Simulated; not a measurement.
MnN hexadecafluorophthalocyanine (MnC32N9F16). The state is a singlet with charge 0. Geometry PBE-D4/def2-SVP, basis def2-SVP.

Cartesian coordinates in Å:
```
F -5.1373 5.6827 -1.6793
C -4.0111 4.9712 -1.6460
C -2.8725 5.4636 -2.3255
F -2.9637 6.6227 -2.9765
C -1.6603 4.7489 -2.3216
F -0.6125 5.2481 -2.9702
C -1.6201 3.5318 -1.6297
C -2.7608 3.0386 -0.9488
C -3.9662 3.7516 -0.9452
F -5.0579 3.3255 -0.3172
C -2.3637 1.7725 -0.3478
N -3.1923 1.0402 0.3778
C -2.8154 -0.0879 0.9565
N -1.5776 -0.6988 0.9002
C -1.6325 -1.8507 1.6612
N -0.6656 -2.7258 1.8822
C 0.5513 -2.5733 1.3869
N 1.0166 -1.5563 0.5758
C 2.3509 -1.7960 0.3098
N 3.1784 -1.0659 -0.4194
C 2.8028 0.0645 -0.9942
N 1.5534 0.6538 -0.9728
C 1.6204 1.8282 -1.6973
N 0.6526 2.7015 -1.9212
C -0.5634 2.5506 -1.4233
N -1.0408 1.5112 -0.6484
C 2.9727 2.0119 -2.2066
C 3.5647 3.0184 -2.9802
F 2.8986 4.0834 -3.4156
C 4.9263 2.8810 -3.3079
F 5.5330 3.8075 -4.0489
C 5.6740 1.7656 -2.8633
F 6.9603 1.6784 -3.2001
C 5.0790 0.7594 -2.0798
F 5.8176 -0.2712 -1.6801
C 3.7218 0.8946 -1.7612
C 2.7713 -3.0183 0.9814
C 3.9978 -3.6920 1.0413
F 5.0911 -3.2625 0.4184
C 4.0603 -4.8788 1.7949
F 5.2023 -5.5606 1.8758
C 2.9223 -5.3704 2.4760
F 3.0297 -6.4993 3.1757
C 1.6930 -4.6877 2.4206
F 0.6480 -5.1819 3.0774
C 1.6312 -3.5108 1.6637
C -2.9613 -1.9905 2.2413
C -3.5317 -2.9562 3.0802
F -2.8627 -4.0161 3.5238
C -4.8761 -2.7866 3.4598
F -5.4664 -3.6826 4.2499
C -5.6242 -1.6721 3.0138
F -6.8945 -1.5549 3.3986
C -5.0467 -0.6990 2.1772
F -5.7834 0.3350 1.7826
C -3.7108 -0.8739 1.7946
Mn -0.1233 -0.2316 -0.3732
N -0.5268 -0.9906 -1.5963
```

```tsv
run	HOMO (eV)	LUMO (eV)
A	-5.70	-4.33
B	-5.99	-3.93
C	-5.39	-4.43
D	-5.25	-4.15
E	-6.20	-3.95
```

B3LYP takes the VWN-RPA correlation. Single mean-field runs in def2-SVP are fitted with def2-universal-jkfit.

Q: The runs used B3LYP, LDA (SPW92), PBE, PBE0, r2SCAN. Estimate which is which.

A: A r2SCAN (0 % exact exchange); B B3LYP (20 % exact exchange); C LDA (SPW92) (0 % exact exchange); D PBE (0 % exact exchange); E PBE0 (25 % exact exchange). Exact exchange lowers occupied and raises empty levels; among semilocal functionals meta-GGAs tend to open the gap a little, and such runs are hard to tell apart. The gap grows from 0.96 eV (LDA (SPW92)) to 2.25 eV (PBE0).

Run times: 5 timed runs behind this (inputs of 58 atoms) needed 14 to 18 s of wall time each (median 15 s), on one NVIDIA H100 GPU, with 4 threads of AMD EPYC 7R13. Among them: PBE-D4/def2-SVP single point, 18 s. Launch command: `dft run in.yaml --threads 4 --pin off --events-out ev --progress --plain --max-ram 46080MiB --backend cuda --devices 0, --max-vram 37GiB`. The hosts and some GPUs were shared, and the program was a development build.
